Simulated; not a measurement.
Consider the cleavage of the Ga–B bond: `O[BH][GaH2]` + `PS` → `S[PH][GaH2]` + `BO`.

Computed with an electronic-structure code on PBE0-D4/def2-TZVP structures; ΔE is electronic, products minus reactants. CBS: MP2 limit from def2 TZ/QZ plus the TZ coupled-cluster correction, frozen cores. This one scheme is used for every species. For Ga outer-core shells are correlated without core-valence functions, which leaves a few kJ/mol of doubt a bond. Scalar relativity is left out up to krypton. One conformer a species, not always the lowest. Close contacts that the SMILES don't draw, and that count in the energies: Ga···S 2.53 Å in `S[PH][GaH2]`.

| level | ΔE (eV) |
| --- | --- |
| MP2/def2-SVP | -1.01 |
| SCS-MP2/def2-TZVPP | -0.91 |

What does CCSD(T)/CBS give? (Best estimate.)

The program gave: -0.93 eV. The listed levels differ from it by -0.08, 0.02 eV.

Largest T1 diagnostic among the species: 0.014.

The D4 term adds −0.08 eV with B3LYP and −0.04 eV with PBE0; it sums over pairs of atoms, weighted by their polarisabilities, and B3LYP, whose exchange is more repulsive, gets the larger term. Leaving LDA and LC-ωPBE aside and taking each functional with its dispersion term where it has one, the values, not all of them listed here, spread over 0.15 eV, from r2SCAN-D4 to CAM-B3LYP-D4. LDA lies −0.12 eV from PBE without D4. In def2-TZVPP, CCSD(T) changes the Hartree–Fock value by −0.25 eV (the triples alone add −0.07 eV) and MP2 changes it by −0.34 eV.

B3LYP here is the variant with VWN-RPA as its local correlation; programs differ in this.

CCSD(T)/CBS has its own doubt, a few kJ/mol and more with outer-core shells, so smaller differences from it don't rank the levels.

Wall times of runs on species here (5 to 7 atoms): CCSD(T)/def2-SVP single point (4 runs), 0.3 to 12 s each; CAM-B3LYP-D4/def2-TZVPP single point (4 runs), 0.75 to 10 s each; r2SCAN-D4/def2-TZVPP single point (4 runs), 1.5 to 7.5 s each; PBE0-D4/def2-TZVP vibrational analysis (4 runs), 13 s to 2.5 min each. They ran on 2 threads of various AMD EPYC, Arm Neoverse and Intel Xeon processors (where recorded). Some hosts were shared with other jobs. The program was a development build.
